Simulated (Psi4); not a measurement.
Input for Psi4:
```
memory 2 GB

molecule mol {
0 1
  C    -0.011482    0.021363   -1.191901
  C     0.000930   -0.001730    0.096497
  H     0.002496    0.948264   -1.730061
  H    -0.036141   -0.885664   -1.762560
  O     0.012120   -0.022550    1.258131
}

set basis pcseg-1
set reference rhf

energy('fno-ccsd(t)')
print_variables()
```

Task: What does this run give for the number of basis functions, MP2 correlation energy?

Result: 
The number of basis functions comes out as 52 and the MP2 correlation energy is -0.4452 Eh.
